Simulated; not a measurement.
Breaking the O6–H7 bond in AlH5O2 (SMILES O.[OH][AlH2]) (multiplicity 1 held, fragments rigid). Energies count from the point at 0.975 Å.
Geometry at that point (charge 0, multiplicity 1):
```xyz
8

Al     0.6369    -0.3381    -0.2165
H      1.1816    -1.6142     0.5474
H      1.6371     0.6731    -0.9246
O     -0.9788    -0.4324    -0.8683
H     -1.4064    -1.2539    -1.1093
O     -0.1270     0.9155     1.1627
H     -1.0434     0.9007     0.8291
H      0.1975     1.8242     1.1170
```

Signs of static correlation in cc-pV(D+d)Z, with CASSCF(4,3), from runs.

```csv
R (Å),T1 of restricted CCSD,⟨S²⟩ of UHF,largest double amplitude of restricted CCSD,weight of the CASSCF reference in MRCISD,CASSCF natural occupations
0.780,0.011,0.000,0.023,0.898,2.00 1.99 0.01
0.878,0.011,0.000,0.027,0.897,2.00 1.99 0.01
0.975,0.011,0.000,0.026,0.896,2.00 1.98 0.02
1.073,0.011,0.000,0.026,0.896,2.00 1.97 0.03
1.170,0.012,0.000,0.027,0.895,2.00 1.96 0.04
1.317,0.013,0.000,0.051,0.895,2.00 1.94 0.06
1.463,0.015,0.000,0.074,0.894,2.00 1.92 0.09
1.707,0.021,(withheld),0.069,0.894,2.00 1.84 0.17
1.951,(withheld),0.847,0.119,0.895,2.00 1.70 0.30
2.243,0.056,0.961,0.263,0.896,2.00 1.46 0.54
2.633,0.124,0.998,0.624,0.897,2.00 1.21 0.79
3.121,0.207,1.005,1.168,0.897,2.00 1.07 0.93
```

Task: What belongs in the gaps?

Result: 
- 1.707, ⟨S²⟩ of UHF: 0.581
- 1.951, T1 of restricted CCSD: 0.032

Doubts at one or more of the structures used: active orbitals that take no part (SC-NEVPT2 on CASSCF(4,3)/cc-pV(D+d)Z); a restricted determinant that unrestricted orbitals would lower (R-CCSD(T)/cc-pV(D+d)Z); T1 above 0.05 (R-CCSD(T)/cc-pV(D+d)Z, U-CCSD(T)/cc-pV(D+d)Z); other coupled-cluster roots lie near (R-CCSD(T)/cc-pV(D+d)Z); a spin-contaminated determinant (U-CCSD(T)/cc-pV(D+d)Z); the program's own flag: other amplitudes (U-CCSD(T)/cc-pV(D+d)Z).
